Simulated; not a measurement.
# MP2, SCS-MP2 and SOS-MP2 from spin components

System: C$_{4}$H$_{5}$Cl (SMILES C=C/C=C/Cl), singlet, at a GFN2-xTB geometry. Level: the program with MP2/def2-SV(P). Sums are taken with unrounded values, so a last digit can differ.

The input:
Input:
```yaml
crystal:
  periodic: [false, false, false]
  atoms:
    - {symbol: C, position_ang: [-2.80147646, -0.63310780, 0.76694338]}
    - {symbol: C, position_ang: [-1.87161459, -0.10153556, -0.02054837]}
    - {symbol: C, position_ang: [-0.45659514, -0.18229361, 0.25615796]}
    - {symbol: C, position_ang: [0.46304773, 0.35503514, -0.54190935]}
    - {symbol: Cl, position_ang: [2.14606404, 0.26383049, -0.22083515]}
    - {symbol: H, position_ang: [-2.54153044, -1.16148067, 1.66921195]}
    - {symbol: H, position_ang: [-3.85031133, -0.55935411, 0.53880734]}
    - {symbol: H, position_ang: [-2.15353238, 0.42522879, -0.92236754]}
    - {symbol: H, position_ang: [-0.16033855, -0.70583920, 1.15408762]}
    - {symbol: H, position_ang: [0.22245487, 0.88773793, -1.44940363]}
basis:
  gaussian:
    orbitals: def2-SV_P_.json
magnetization: {spin_polarized: false}
correlation: {method: mp2}
```
The basis file holds def2-SV(P) in the JSON format of the Basis Set Exchange.

It gave an SCF energy of -613.563178 Eh, a same-spin correlation energy of -0.159387 Eh and an opposite-spin one of -0.468176 Eh.

Work out the MP2, SCS-MP2 (6/5 and 1/3) and SOS-MP2 (1.3 and 0) correlation and total energies.

MP2: -0.468176 + (-0.159387) = -0.627563 Eh, total -614.190741 Eh, as the program printed. SCS-MP2: 1.2 × (-0.468176) + (-0.159387)/3 = -0.614940 Eh, total -614.178118 Eh. SOS-MP2: 1.3 × (-0.468176) = -0.608628 Eh, total -614.171807 Eh. Opposite spins carry 75 % of the MP2 correlation; same-spin pairs are already kept apart by exchange.
